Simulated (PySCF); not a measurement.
# How the method moves the adiabatic energies of losing or gaining an electron of 3-(trifluoromethyl)benzonitrile

Structure: `N#Cc1cccc(C(F)(F)F)c1` (C8H4F3N).

All levels share the PBE0-D3(BJ)/ma-def2-SVP structures and the GFN2-xTB thermal terms; only the single-point energies (PySCF) change. Values are adiabatic energies of losing or gaining an electron (0 K, eV).

Measured (NIST Chemistry WebBook): adiabatic electron affinity 0.67 eV.

```tsv
level	electron affinity to the radical anion	time
ωB97X-D3(BJ)/ma-def2-SVP	0.81	–
TPSSh-D3(BJ)/ma-def2-SVP (grid 3, diis space 4)	0.85	13 min
B3LYP-D3(BJ)/ma-def2-SVP	0.91	3.7 min
```

Times are wall times for all single points of a level on 1 thread of Arm Neoverse V1, a shared host; the dash marks the run that also made the structures.

The spread: 0.10 eV, from 0.81 to 0.91.

Caveats: ma-def2-SVP is a small basis, whose errors can reach tens of kJ/mol.

---

Level of theory and adiabatic energies of losing or gaining an electron: allyl chloride

Structure: `C=CCCl` (C3H5Cl).

All levels share the PBE0-D3(BJ)/ma-def2-SVP structures and the PBE0-D3(BJ)/ma-def2-SVP thermal terms; only the single-point energies (PySCF) change. Values are adiabatic energies of losing or gaining an electron (0 K, eV).

Measured (NIST Chemistry WebBook): adiabatic ionisation energy 10.05 eV.

```csv
level,ionisation energy to the radical cation,time
HF/ma-def2-SVP,8.81,6 s
BHandHLYP/ma-def2-TZVP,9.70,58 s
ωB97X-D3(BJ)/ma-def2-TZVP,9.93,–
```

Times are wall times for all single points of a level on 1 thread of Arm Neoverse V1, a shared host; the dash marks the run that also made the structures.

Hartree-Fock leaves out electron correlation, so its ionisation energies and electron affinities from energy differences come out too low, often by 1 eV or more.

The spread: 1.12 eV, from 8.81 to 9.93.

Known limits: spin-orbit coupling is left out of the energies, which matters for open shells on the heavier atoms.

---

**Level of theory and adiabatic energies of losing or gaining an electron: hydroperoxo**

Structure: `[O]O` (HO2•). The parent is a doublet.

All levels share the PBE0-D3(BJ)/ma-def2-SVP structures and the PBE0-D3(BJ)/ma-def2-SVP thermal terms; only the single-point energies (PySCF) change. Values are adiabatic energies of losing or gaining an electron (0 K, eV).

| level | electron affinity to the singlet anion | ionisation energy to the triplet cation | ionisation energy to the singlet cation | abs. error |
| --- | --- | --- | --- | --- |
| ωB97X-D3(BJ)/ma-def2-TZVP | 0.92 | 11.33 | 11.90 | 0.16 |
| LDA/aug-cc-pVTZ | 1.06 | 11.24 | 11.76 | 0.01 |
| ATcT 1.112 | 1.08 | n/a | n/a |  |

The widest spread is that of electron affinity to the singlet anion: 0.15 eV, from 0.92 to 1.06.

Caveats: the singlet was run as a closed shell, which can place it too high against the triplet, even in the wrong order.

Differences come from unrounded values, so a last digit can differ from that of the printed terms.
